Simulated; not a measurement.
Exchange energies: the exact (Fock) value of the Kohn-Sham orbitals and density-functional approximations, in hartree. Species: Fr+ [Rn]; Bi [Hg] 6p3; B2+ [He] 2s1; Sn4+ [Kr] 4d10. Method: non-relativistic Kohn-Sham, PBE, spin-polarised, spherical densities, point nucleus; computed with a radial shooting solver on a logarithmic mesh with Libxc functionals. Every spin shell is full or empty, so the densities are truly spherical. Functionals are evaluated on that one density, not self-consistently.

functional,Fr+,Bi,B2+,Sn4+
exact,-394.255,-366.134,-3.21950,-157.791
LDA,-379.64,-352.38,-2.7897,-150.02
PBE,-392.75,-364.82,-3.1793,-157.03
PBEsol,-387.23,-359.59,-3.0400,-154.13
PW91,-394.25,-366.23,-3.1895,-157.69
OPTX,-401.90,-373.15,-3.2162,-159.70
G96,-395.93,-367.77,-3.2167,-158.27
APBE,-394.98,-366.94,-3.2299,-158.19
SCAN,-394.30,-366.27,-3.2176,-158.02
MS2,-391.47,-363.63,-3.2346,-156.81
MVS,-394.39,-366.36,-3.2140,-157.89

Run times: 4 timed runs behind this needed 0.16 to 0.6 s of wall time each, on one thread (processor not recorded).
